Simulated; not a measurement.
All-electron atom: No+ in [Rn] 5f14 7s1.

Method: scalar-relativistic Kohn-Sham, LDA (Slater exchange, Perdew-Wang correlation), spin-polarised, spherical densities, point nucleus; open shells are filled with parallel spins first (spin-orbit coupling, left out, can overturn this in heavy ions); hard spherical wall at 7 bohr; computed with a radial shooting solver on a logarithmic mesh with Libxc functionals.

Energy parts (eV):
| part | energy |
|---|---|
| total | -995245.88 |
| kinetic | 1238265.16 |
| electron-nucleus | -2582677.91 |
| Hartree | 364261.97 |
| exchange-correlation | -15095.10 |

Orbitals (lengths in bohr, moments of r in powers of bohr):
orbital  occ.  eigenvalue (eV)      <r>
1s up       1        -150372.5  0.01158
1s down     1        -150372.5  0.01158
2s up       1        -29301.41  0.04859
2s down     1        -29301.41  0.04859
2p up       3        -23255.44  0.04693
2p down     3        -23255.43  0.04693
3s up       1        -7633.124   0.1259
3s down     1        -7633.123   0.1259
3p up       3        -5995.986   0.1329
3p down     3        -5995.986   0.1329
3d up       5        -4813.880   0.1216
3d down     5        -4813.878   0.1216
4s up       1        -2057.561   0.2699
4s down     1        -2057.557   0.2699
4p up       3        -1526.201   0.2962
4p down     3        -1526.196   0.2962
4d up       5        -1076.021   0.3058
4d down     5        -1076.016   0.3058
4f up       7        -626.2550   0.2946
4f down     7        -626.2513   0.2946
5s up       1        -480.9904   0.5442
5s down     1        -480.9895   0.5442
5p up       3        -309.1578   0.6210
5p down     3        -309.1566   0.6210
5d up       5        -153.3762   0.7161
5d down     5        -153.3704   0.7160
6s up       1         -71.2611    1.203
6s down     1         -71.2203    1.202
6p up       3         -32.8302    1.565
6p down     3         -32.6829    1.558
5f up       7         -12.8487    1.058
5f down     7         -12.7974    1.053
7s up       1         -10.1445    3.221
7s down     0          -9.3508    3.221
6d up       0          -6.2368    2.806
6d down     0          -5.6124    2.771
7p up       0          -4.3668    3.905
7p down     0          -3.6251    3.936
6f up       0           3.7028    4.325
6f down     0           4.3676    4.366

The highest occupied level is 7s up at -10.144 eV. The pressure on the wall is 0.367 GPa. The density falls to 0.001 e/bohr^3 at r = 4.26 bohr. Spin moment in Bohr magnetons: 1.

The calculation behind this took 0.53 s of wall time on one thread (processor not recorded).
